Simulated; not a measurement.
An input meant for InMe3 (C3H9In) (charge 0, singlet; with a point charge).

```yaml
crystal:
  periodic: [false, false, false]
  atoms:
    - {symbol: In, position_ang: [-0.000994, -0.000212, -0.006337]}
    - {symbol: C, position_ang: [2.178589, -0.016310, -0.014456]}
    - {symbol: H, position_ang: [2.588001, -1.035857, -0.067190]}
    - {symbol: H, position_ang: [2.558157, 0.467852, 0.900341]}
    - {symbol: H, position_ang: [2.557779, 0.562998, -0.871884]}
    - {symbol: C, position_ang: [-1.075293, 1.896232, -0.003829]}
    - {symbol: H, position_ang: [-1.662735, 1.990061, 0.924342]}
    - {symbol: H, position_ang: [-1.786182, 1.930411, -0.845213]}
    - {symbol: H, position_ang: [-0.397061, 2.759032, -0.077712]}
    - {symbol: C, position_ang: [-1.103813, -1.880081, 0.011341]}
    - {symbol: H, position_ang: [-2.192211, -1.725822, -0.026558]}
    - {symbol: H, position_ang: [-0.860425, -2.446721, 0.925086]}
    - {symbol: H, position_ang: [-0.803811, -2.501605, -0.847931]}
basis:
  gaussian: {orbitals: def2-mTZVP, fitting: {mean_field: def2-universal-jkfit}, final_grid: {core_spheres: 8, valence_spheres: 7, degree: 23}, point_charges: [{charge: 0.50, position_ang: [5.112, -0.246, 0.124]}]}
magnetization: {spin_polarized: true, initial_magnetization: 8}
hamiltonian: {xc: {name: wB97}}
output: {forces: true}
```

```sh
$ dft run in.yaml --threads 4 --pin off --events-out ev --progress --plain --max-ram 3916MiB
```

Output, abridged:

```
Functional definition: wB97
605 factors; integrals over basis functions are off by at most 4.6e-1 eV
605 factors; integrals over basis functions are off by at most 4.2e-5 eV
mean field evaluation 1: about -8390.4050 eV, gradient 3.0e1 eV
mean field evaluation 2: about -8367.2156 eV, gradient 5.6e1 eV
mean field evaluation 4: about -8398.7458 eV, gradient 8.2e0 eV
mean field evaluation 8: about -8401.3104 eV, gradient 1.2e0 eV
mean field evaluation 16: about -8401.4897 eV, gradient 1.0e-1 eV
mean field evaluation 32: about -8401.5569 eV, gradient 3.5e-1 eV
mean field evaluation 64: about -8401.4954 eV, gradient 1.3e0 eV
mean field -8401.58495133 eV, -308.7525521625 hartree, gradient 1.6e-5 eV, S^2 20.013692; 12 other end points of the search recorded, 0 dependent functions left out
reference -8401.58495561 eV, -308.7525523197 hartree; 28, 20 occupied and 92, 100 virtual orbitals, 605 factors
Total energy: -8401.58495561 eV, -308.7525523197 hartree
Atom 0 at    -0.000994    -0.000212    -0.006337 Å, force     0.213969     0.063713     0.048350 eV/Å
Atom 1 at     2.178589    -0.016310    -0.014456 Å, force     7.359527     0.342986     0.032079 eV/Å
Atom 2 at     2.588001    -1.035857    -0.067190 Å, force    -0.725892    -0.882486    -0.063611 eV/Å
Atom 3 at     2.558157     0.467852     0.900341 Å, force    -1.154763     0.080995     0.309176 eV/Å
Atom 4 at     2.557779     0.562998    -0.871884 Å, force    -1.177770     0.049157    -0.260912 eV/Å
Atom 5 at    -1.075293     1.896232    -0.003829 Å, force     4.357298     5.497564     8.131108 eV/Å
Atom 6 at    -1.662735     1.990061     0.924342 Å, force    -1.761399    -1.355199     0.008496 eV/Å
Atom 7 at    -1.786182     1.930411    -0.845213 Å, force    -6.051973     0.539438    -6.301134 eV/Å
Atom 8 at    -0.397061     2.759032    -0.077712 Å, force     0.988472     0.106676    -1.850120 eV/Å
Atom 9 at    -1.103813    -1.880081     0.011341 Å, force    -3.276117    -7.098927     0.065167 eV/Å
Atom 10 at    -2.192211    -1.725822    -0.026558 Å, force     0.427342     1.064215    -0.052352 eV/Å
Atom 11 at    -0.860425    -2.446721     0.925086 Å, force     0.470974     0.828427     0.327831 eV/Å
Atom 12 at    -0.803811    -2.501605    -0.847931 Å, force     0.442758     0.744672    -0.390897 eV/Å
Dipole moment:    -0.622490    -0.235332     0.312929 e Å
```

Problem. Something in this input is off. What?

Solution. The spin is set far too high (8 unpaired electrons typed, 0 in the singlet as meant). Self-consistency was reached. The result belongs to that input, not to the species as meant.

Cost: the calculation behind this (13 atoms in its input) took 17 s of wall time on 4 threads of AMD EPYC 7R43. The host was shared, so the time is rough. The program was a development build.
